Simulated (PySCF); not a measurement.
**NMR problem set**

PySCF 2.14.0 with density-fitted response routines calculation with geometry: GFN2-xTB and shieldings: GIAO PBE0/pcSseg-1; equivalent nuclei averaged, non-relativistic Hamiltonian, gas phase, one conformer.

References, each an isolated molecule treated in the same way: TMS for 1H (31.72 ppm) and 13C (186.93 ppm). Splittings of carbon signals by F and P are missing where no couplings were computed. Where no couplings were computed, multiplicities follow the n + 1 count of equivalent neighbours, and m marks all less simple cases (inequivalent or close neighbours, rings, F or P nearby). Shifts are as computed. Against solution values, carbons near 30 ppm lie about +3 ppm off and those near 130 ppm about +5 ppm. Of 1211 compounds with measured shifts, 218 miss one by over three times the rms of a fit or turn the order of signals round; such compounds aren't used in these exercises.

Q: C5H5FO3. 1H NMR (600 MHz, computed): δ 4.77 (m, 1H), 4.62 (m, 1H), 3.91 (s, 3H). 13C{1H} NMR (computed): δ 175.5 (C), 171.7 (C), 84.6 (CH), 83.0 (CH), 58.8 (CH3). Identify the compound.

A: `InChI=1S/C5H5FO3/c1-8-3-2-4(6)9-5(3)7/h2-3H,1H3/t3-/m0/s1`. Rings plus π bonds: 3 (1 ring in the answer). 5 carbon signals for 5 carbons: no two carbons are equivalent. Carbon types of the structure: 2 × C, 2 × CH, 1 × CH3, which accounts for all hydrogens. δC 175.5: ester carbonyl carbon; lone-pair donation from the attached heteroatom keeps it upfield of a ketone carbonyl. δC 171.7: alkene carbon bearing oxygen; an sp2 carbon further deshielded by the attached heteroatom. δC 84.6: β carbon of an enol-ether or enamine type C=C; the O or N lone pair pushes π density onto this β carbon and shields it. δC 83.0: sp3 CH bonded to O, α to a carbonyl; pulled downfield by the heteroatom.

This is the structure that produced the data.

Q: C3H10F3NOSi2. 1H NMR (300 MHz, computed): δ 5.26 (s, 3H), 4.91 (m, 1H), 2.67 (s, 6H). 13C{1H} NMR (computed): δ 136.6 (C), 37.8 (CH3). What is it?

A: SMILES CN(C)[Si@H](O[SiH3])C(F)(F)F. Rings plus π bonds: 0. 2 carbon signals for 3 carbons: some carbons are equivalent by symmetry or fast rotation. Carbon types of the structure: 1 × C, 2 × CH3, leaving 4 H on heteroatoms. δC 136.6: CF3 carbon; 3 electronegative neighbours deshield it. δC 37.8: methyl carbon bonded to N; the inductive effect lowers its shielding. δH 5.26: hydrogen on a silicon bonded to O. δH 2.67: hydrogen on a methyl carbon bonded to N; its carbon carries N, hence the downfield position.

This is the structure that produced the data.

Run times: of two timed runs behind this (PBE0/pcSseg-1 NMR shielding; inputs of 14 to 20 atoms), the shorter needed 24 s of wall time and the longer 1.8 min, on one thread of Arm Neoverse N1 (where recorded). Some hosts were shared, so the times are rough.
